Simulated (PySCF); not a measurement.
# How methods differ on the ionisation energy of Po

Po [Xe] 4f14 5d10 6s2 6p4 (3P) → Po+ [Xe] 4f14 5d10 6s2 6p3 (4S), as a difference of total energies. All numbers are calculated (PySCF 2.14, the spin-free X2C one-electron Hamiltonian (Gaussian nucleus), in aug-cc-pVTZ-DK3). Correlated levels: valence: [Xe] 4f14 5d10 frozen. The calculations carry no spin-orbit coupling.

```
           method  ionisation energy (eV)  difference from reference (eV)
              UHF                   7.270                          -1.148
              LDA                   8.619                          +0.201
              PBE                   8.311                          -0.107
             PBE0                   8.291                          -0.127
           r2SCAN                   8.253                          -0.165
             TPSS                   8.279                          -0.139
            B3LYP                   8.491                          +0.073
    MP2 (valence)                   7.903                          -0.515
SCS-MP2 (valence)                   7.960                          -0.458
```

Reference: 8.418 eV (measured; NIST Atomic Spectra Database, ionization energies).

Spin-orbit coupling is strong in these open shells (close to jj coupling). The scalar numbers leave it out and a first-order estimate fails, so it can dominate the gap to the real levels.

Errors of the correlated levels include the incompleteness of this basis and the frozen core.
